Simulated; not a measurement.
`C[O][Al]([SH])[SH]` + `[SiH3]C[SiH2]Br` → `[SH][Al]([SH])[Br]` + `CO[SiH2]C[SiH3]`  (redistribution)

Isolated molecules relaxed with PBE0-D4/def2-TZVP; ΔE leaves out vibrations. CCSD(T)/CBS adds triple-zeta CCSD(T) − MP2 to the extrapolated MP2 energy (def2 sets, frozen cores). For Br outer-core shells are correlated without core-valence functions, which leaves a few kJ/mol of doubt a bond. Scalar relativity is left out up to krypton. One conformer a species, not always the lowest.

| species | CCSD(T)/CBS(def2) energy (Eh) |
| --- | --- |
| `C[O][Al]([SH])[SH]` | -1153.93753 |
| `[SiH3]C[SiH2]Br` | -3193.79525 |
| `[SH][Al]([SH])[Br]` | -3612.25123 |
| `CO[SiH2]C[SiH3]` | -735.49105 |

(1) Work out ΔE.

Largest T1 diagnostic among the species: 0.012.

Answers

(1) ΔE = (-3612.25123) + (-735.49105) − (-1153.93753) − (-3193.79525) = -0.00950 Eh = -6.0 kcal/mol.

In def2-TZVPP, CCSD(T) changes the Hartree–Fock value by +1.3 kcal/mol (the triples alone add +0.1 kcal/mol) and MP2 changes it by +1.4 kcal/mol.

Wall time of a run on species here: PBE0-D4/def2-TZVP vibrational analysis, 2.5 min. It ran on 2 threads (processor not recorded). Development build of the program.
